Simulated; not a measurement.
Relaxation of [AlHCl]+ (start shape: linear). Method: frozen-core MP2/def2-TZVP, restricted.

Input:
```yaml
crystal:
  periodic: [false, false, false]
  atoms:
    - { symbol: Al, position_ang: [0.0, 0.0, 0.247] }
    - { symbol: H, position_ang: [0.0, 0.0, 1.8333] }
    - { symbol: Cl, position_ang: [0.0, 0.0, -2.0803] }
basis:
  gaussian: { orbitals: def2-TZVP }
correlation:
  method: mp2
scf:
  omitted_lower_state_checks: [cluster_reference, increment]
total_charge: 1
magnetization:
  spin_polarized: false
relax:
  f_tol: 0.004
  max_steps: 150
  escape_saddle: false
```

Output:

```
[...]
these checks for a lower state are left out or cut short: cluster_reference, increment
integrals: 0.03 GiB planned
545 factors; integrals over basis functions are off by at most 5.1e-4 eV
mean field: 0.12 GiB planned
mean field evaluation 1: about -19091.9723 eV, gradient 3.2e1 eV
mean field evaluation 2: about -19091.9724 eV, gradient 3.2e1 eV
mean field evaluation 4: about -19095.8034 eV, gradient 2.3e0 eV
mean field evaluation 8: about -19095.8386 eV, gradient 5.2e-4 eV
mean field -19095.83856691 eV, -701.7591237095 hartree, gradient 2.2e-6 eV, S^2 0.000000; 0 other end points of the search recorded, 0 dependent functions left out
10 core orbitals not correlated
reference -19095.83856691 eV, -701.7591237095 hartree; 5, 5 occupied and 65, 65 virtual orbitals, 545 factors
densities: 0.10 GiB planned
second order -6.44546431 eV of doubles, -0.00000000 eV of singles
the calculation of the forces begins
relax step   1: F+E_penalty+E_count = -19102.28403122 eV  Δ(F+E_penalty+E_count) = +0.000e0 eV  max|allowed force component| = 3.968e0 eV/Å  Δτ_max = 0.0000 Å  (42 SCF iters, accepted)
these checks for a lower state are left out or cut short: starts, cluster_reference, orbital_swaps, neighbouring_geometries, increment
integrals: 0.03 GiB planned
545 factors; integrals over basis functions are off by at most 4.5e-4 eV
mean field: 0.12 GiB planned
mean field evaluation 16: about -19096.7050 eV, gradient 2.1e-1 eV
mean field -19096.70595362 eV, -701.7909995834 hartree, gradient 2.6e-6 eV, S^2 0.000000; 0 other end points of the search recorded, 0 dependent functions left out
10 core orbitals not correlated
reference -19096.70595362 eV, -701.7909995834 hartree; 5, 5 occupied and 65, 65 virtual orbitals, 545 factors
densities: 0.10 GiB planned
second order -6.37132720 eV of doubles, -0.00000000 eV of singles
the calculation of the forces begins
relax step   2: F+E_penalty+E_count = -19103.07728082 eV  Δ(F+E_penalty+E_count) = -7.932e-1 eV  max|allowed force component| = 8.524e-1 eV/Å  Δτ_max = 0.1953 Å  (38 SCF iters, accepted)
these checks for a lower state are left out or cut short: starts, cluster_reference, orbital_swaps, neighbouring_geometries, increment
integrals: 0.03 GiB planned
545 factors; integrals over basis functions are off by at most 5.3e-4 eV
mean field: 0.12 GiB planned
mean field evaluation 32: about -19096.7390 eV, gradient 2.0e-6 eV
mean field -19096.73901099 eV, -701.7922144194 hartree, gradient 2.0e-6 eV, S^2 0.000000; 0 other end points of the search recorded, 0 dependent functions left out
10 core orbitals not correlated
reference -19096.73901099 eV, -701.7922144194 hartree; 5, 5 occupied and 65, 65 virtual orbitals, 545 factors
densities: 0.10 GiB planned
second order -6.35195956 eV of doubles, -0.00000000 eV of singles
the calculation of the forces begins
relax step   3: F+E_penalty+E_count = -19103.09097056 eV  Δ(F+E_penalty+E_count) = -1.369e-2 eV  max|allowed force component| = 6.691e-1 eV/Å  Δτ_max = 0.0513 Å  (37 SCF iters, accepted)
these checks for a lower state are left out or cut short: starts, cluster_reference, orbital_swaps, neighbouring_geometries, increment
integrals: 0.03 GiB planned
545 factors; integrals over basis functions are off by at most 5.0e-4 eV
mean field: 0.12 GiB planned
mean field -19096.74083683 eV, -701.7922815177 hartree, gradient 1.5e-6 eV, S^2 0.000000; 0 other end points of the search recorded, 0 dependent functions left out
10 core orbitals not correlated
reference -19096.74083683 eV, -701.7922815177 hartree; 5, 5 occupied and 65, 65 virtual orbitals, 545 factors
densities: 0.10 GiB planned
second order -6.35846435 eV of doubles, -0.00000000 eV of singles
the calculation of the forces begins
relax step   4: F+E_penalty+E_count = -19103.09930119 eV  Δ(F+E_penalty+E_count) = -8.331e-3 eV  max|allowed force component| = 1.210e-3 eV/Å  Δτ_max = 0.0170 Å  (38 SCF iters, accepted)
these checks for a lower state are left out or cut short: cluster_reference, increment
integrals: 0.03 GiB planned
545 factors; integrals over basis functions are off by at most 5.0e-4 eV
mean field: 0.12 GiB planned
mean field -19096.74083683 eV, -701.7922815177 hartree, gradient 1.5e-6 eV, S^2 0.000000; 1 other end points of the search recorded, 0 dependent functions left out
10 core orbitals not correlated
reference -19096.74083683 eV, -701.7922815177 hartree; 5, 5 occupied and 65, 65 virtual orbitals, 545 factors
densities: 0.10 GiB planned
second order -6.35846435 eV of doubles, -0.00000000 eV of singles
the calculation of the forces begins
Total energy: -19103.09930119 eV, -702.0259507729 hartree
Atom 0 at     0.000000    -0.000000     0.155389 Å, force     0.000000     0.000000    -0.001210 eV/Å
Atom 1 at    -0.000000     0.000000     1.695324 Å, force    -0.000000    -0.000000     0.000703 eV/Å
Atom 2 at    -0.000000     0.000000    -1.850714 Å, force    -0.000000    -0.000000     0.000507 eV/Å
Dipole moment:    -0.000000     0.000000     0.997182 e Å
Checks for a lower state left out: cluster_reference, increment
```

Vibrations at the relaxed geometry, end of the output:

```
mean field: 0.12 GiB planned
mean field -19096.74012655 eV, -701.7922554155 hartree, gradient 1.8e-6 eV, S^2 0.000000; 0 other end points of the search recorded, 0 dependent functions left out
10 core orbitals not correlated
reference -19096.74012655 eV, -701.7922554155 hartree; 5, 5 occupied and 65, 65 virtual orbitals, 547 factors
densities: 0.10 GiB planned
second order -6.35910128 eV of doubles, -0.00000000 eV of singles
the calculation of the forces begins
Total energy: -19103.09930356 eV, -702.0259508602 hartree
Atom 0 at     0.000000     0.000000     0.155389 Å, force    -0.000000    -0.000000    -0.001224 eV/Å
Atom 1 at     0.000000     0.000000     1.695324 Å, force    -0.000000     0.000000     0.000703 eV/Å
Atom 2 at     0.000000     0.000000    -1.850714 Å, force     0.000000     0.000000     0.000521 eV/Å
Dipole moment:     0.000000    -0.000000     0.997182 e Å
Vibrations: 405.08 405.08 643.98 2131.67 cm⁻¹, zero-point energy 0.222292 eV
Checks for a lower state left out: cluster_reference, increment
```

Outcome: the intended bonds are there, in a shape that is linear; minimum. Bonds are judged by distance (1.2 times the sum of covalent radii, 1.32 for bridging hydrogen, 1.5 where pieces are held stiffly; atoms across a flat four-ring of two O, N, S or halogen bridges, and doubly bridged s-block atoms, are not joined).
